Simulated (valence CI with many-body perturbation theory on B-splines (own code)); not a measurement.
**E1 transitions of Th IX**

Calculated by valence CI with perturbative core correlation (CI+MBPT): four valence electrons over a frozen Dirac-Fock core [Xe] 4f14 5d10, a basis of 7 s, 7 p, 7 d, 7 f, 4 g, 2 h functions for each j, with the one-electron correlation potential Σ1, the two-electron term Σ2, the three-electron term Σ3, Breit, model QED; selected CI, second order for the rest, scaled by the run's own slope (own B-spline code, finite nucleus).

No measured spectrum was set against this ion. As an estimate, levels hold to about 250 cm⁻¹ or 0.2 % of their energy and the worst to 1 %, as in measured heavy ions of charge 2 to 7; those with d or f electrons hold less well. The list stops below the first excitations out of the core.

Lines 51 to 100 of 532 in falling wavelength, among levels below 57.841 eV, chosen from the strongest by gf and those to the six lowest levels. Wavelengths and rates use the calculated energies, so an error of 500 cm⁻¹ moves a line at 167.3 nm by 0.84 % and its rate by three times that or more. Electric multipoles are in the length gauge, E1 and E2 with the static RPA response of the core. Weak lines are less certain than strong ones. Lines between different terms over intervals too small for the method are left out, as are lines whose strength nearly cancels. Where a level lies close to another of its J and parity, the split of strength between their lines is uncertain. The highest levels of a list are the least certain.

Levels are named by their leading jj configuration (3d3/2^4 stands for four electrons in 3d with j = 3/2), which in mixed levels can hold well under half, so a name can repeat and another be missing. Letters in brackets count levels of one name in rising energy.

```
λ vac (nm)                           Upper                           Lower   A (s⁻¹)  log gf  Branch %
     167.3  (5f7/2 6s 6p1/2 6p3/2) J=2 [c]          (5f5/2 5f7/2 6s^2) J=3  3.97e+06   -2.08       0.0
     167.0  (5f5/2 6s 6p1/2 6p3/2) J=2 [e]              (5f5/2^2 6s^2) J=2  6.95e+06   -1.84       0.0
     164.4          (6s^2 6p1/2 7p1/2) J=1             (6s^2 6p1/2 7s) J=1  2.68e+08   -0.49       2.9
     164.3          (6s^2 6p1/2 7p1/2) J=1             (6s^2 6p1/2 7s) J=0  2.04e+08   -0.61       2.2
     164.2      (6s 6p1/2 6p3/2^2) J=1 [a]          (5f5/2 6s^2 6p3/2) J=2  1.36e+07   -1.78       0.1
     163.3          (6s 6p1/2^2 6d5/2) J=3  (5f7/2 6s 6p1/2 6p3/2) J=4 [a]  1.84e+06   -2.29       0.0
     157.2          (6s 6p1/2^2 6p3/2) J=1              (6s^2 6p3/2^2) J=0  5.47e+05   -3.22       0.0
     156.7  (5f7/2 6s 6p1/2 6p3/2) J=3 [d]          (5f5/2 5f7/2 6s^2) J=4  3.09e+06   -2.10       0.0
     155.4  (5f7/2 6s 6p1/2 6p3/2) J=3 [d]          (5f5/2 5f7/2 6s^2) J=3  4.09e+06   -1.98       0.0
     152.9          (5f5/2 6s 6p1/2^2) J=3          (5f5/2 6s^2 6p3/2) J=4  1.13e+07   -1.56       0.2
     152.5  (5f5/2 6s 6p1/2 6p3/2) J=3 [e]              (5f5/2^2 6s^2) J=4  9.49e+06   -1.64       0.0
     151.6          (6s^2 6p1/2 7p1/2) J=0          (6s^2 6p3/2 6d3/2) J=1  4.31e+08   -0.83       5.3
     145.4  (5f5/2 6s 6p1/2 6p3/2) J=1 [d]              (5f5/2^2 6s^2) J=2  1.42e+07   -1.87       0.0
     144.5          (6s^2 6p1/2 7p1/2) J=0             (6s^2 6p1/2 7s) J=1  6.71e+08   -0.68       8.3
     141.4          (6s 6p1/2^2 6d5/2) J=3  (5f5/2 6s 6p1/2 6p3/2) J=4 [a]  3.58e+06   -2.12       0.0
     134.5          (6s 6p1/2 6p3/2^2) J=2          (5f5/2 6s^2 6p3/2) J=3  4.77e+07   -1.19       0.2
     133.4          (5f7/2 6s 6p1/2^2) J=3          (5f7/2 6s^2 6p3/2) J=3  2.89e+06   -2.27       0.2
     133.4          (6s 6p1/2^2 6d5/2) J=2          (6s^2 6p3/2 6d3/2) J=1  6.98e+06   -2.03       0.1
     127.8          (6s 6p1/2^2 6d5/2) J=2             (6s^2 6p1/2 7s) J=1  1.74e+07   -1.67       0.2
     121.8          (6s 6p1/2^2 6p3/2) J=1              (6s^2 6p3/2^2) J=2  9.96e+05   -3.18       0.0
     103.2          (6s^2 6p3/2 6d3/2) J=2          (5f7/2 6s^2 6p3/2) J=2  3.88e+07   -1.51       0.2
     102.6          (6s 6p1/2^2 6d3/2) J=2          (5f7/2 6s 6p1/2^2) J=3  4.24e+07   -1.48       1.1
     101.4      (6s^2 6p1/2 6d3/2) J=2 [a]          (5f5/2 6s^2 6p1/2) J=2  1.00e+07   -2.11       1.4
     101.2          (6s^2 6p3/2 6d5/2) J=2          (5f7/2 6s^2 6p3/2) J=2  1.59e+07   -1.91       0.1
     100.8      (6s^2 6p1/2 6d3/2) J=2 [b]          (5f5/2 6s^2 6p1/2) J=2  8.10e+07   -1.21       7.7
     100.6      (6s^2 6p1/2 6d3/2) J=2 [a]          (5f7/2 6s^2 6p1/2) J=3  9.90e+07   -1.12      13.4
     100.0      (6s^2 6p1/2 6d3/2) J=2 [b]          (5f7/2 6s^2 6p1/2) J=3  8.85e+07   -1.18       8.4
     98.06          (6s 6p1/2^2 6d3/2) J=1      (6s 6p1/2 6p3/2^2) J=1 [b]  1.94e+07   -2.08       0.6
     95.89          (6s 6p1/2^2 6d3/2) J=1          (6s 6p1/2 6p3/2^2) J=2  7.11e+07   -1.53       2.1
     94.72  (5f5/2 6s 6p1/2 6p3/2) J=3 [a]          (5f7/2 6s^2 6p3/2) J=4  1.06e+07   -2.00       0.1
     93.23          (6s^2 6p1/2 7p1/2) J=1      (6s 6p1/2 6p3/2^2) J=1 [b]  6.15e+07   -1.62       0.7
     92.67          (6s 6p1/2^2 6d3/2) J=2          (6s 6p1/2 6p3/2^2) J=2  1.33e+07   -2.07       0.3
     91.60      (6s^2 6p1/2 6d3/2) J=2 [a]          (5f5/2 6s^2 6p1/2) J=3  4.20e+08   -0.58      56.7
     91.54          (6s 6p1/2 6p3/2^2) J=3          (5f7/2 6s^2 6p1/2) J=4  3.47e+08   -0.52      28.6
     91.27          (6s^2 6p1/2 7p1/2) J=1          (6s 6p1/2 6p3/2^2) J=2  3.14e+08   -0.93       3.5
     91.12      (6s^2 6p1/2 6d3/2) J=2 [b]          (5f5/2 6s^2 6p1/2) J=3  3.72e+08   -0.64      35.3
     90.22          (6s^2 6p3/2 6d3/2) J=2          (5f7/2 6s^2 6p3/2) J=3  1.34e+08   -1.09       0.6
     90.09  (5f5/2 6s 6p1/2 6p3/2) J=3 [b]          (5f7/2 6s^2 6p3/2) J=4  6.54e+07   -1.25       0.3
     90.08          (6s 6p1/2 6p3/2^2) J=3          (5f5/2 6s^2 6p1/2) J=2  1.06e+07   -2.04       0.9
     89.90          (6s^2 6p3/2 6d5/2) J=2          (5f5/2 6s^2 6p3/2) J=1  2.26e+07   -1.86       0.1
     89.61             (6s^2 6p1/2 7s) J=0          (5f5/2 6s^2 6p3/2) J=1  5.98e+07   -2.14       0.3
     89.59             (6s^2 6p1/2 7s) J=1          (5f5/2 6s^2 6p3/2) J=1  8.74e+07   -1.50       0.5
     89.49          (6s 6p1/2 6p3/2^2) J=3          (5f7/2 6s^2 6p1/2) J=3  1.27e+07   -1.97       1.1
     89.09          (6s 6p1/2^2 6d3/2) J=2          (5f5/2 6s 6p1/2^2) J=3  9.82e+08   -0.23      24.9
     88.84  (5f5/2 6s 6p1/2 6p3/2) J=3 [a]          (5f7/2 6s^2 6p3/2) J=3  2.01e+07   -1.78       0.1
     88.64          (6s^2 6p3/2 6d5/2) J=2          (5f7/2 6s^2 6p3/2) J=3  3.89e+08   -0.64       2.0
     88.27          (6s^2 6p3/2 6d3/2) J=2          (5f5/2 6s^2 6p3/2) J=2  1.78e+07   -1.98       0.1
     87.88          (6s 6p1/2^2 6d3/2) J=1          (5f5/2 6s 6p1/2^2) J=2  6.77e+08   -0.63      19.8
     87.55          (6s^2 6p3/2 6d5/2) J=4          (5f7/2 6s^2 6p3/2) J=3  1.24e+07   -1.89       1.8
     87.06          (6s^2 6p3/2 6d3/2) J=1          (5f5/2 6s^2 6p3/2) J=1  9.44e+07   -1.49       0.2
```

Q: How does gf follow from A for the line at 93.23 nm?

A: gf = 1.4992 × (2J+1)_upper × A / σ², with σ = 107257 cm⁻¹ and 2J+1 = 3: gf = 0.0240.

Run time: the run behind this needed 4.1 min of wall time on one thread of Intel Xeon at 2.3 GHz. The host was shared with other jobs.
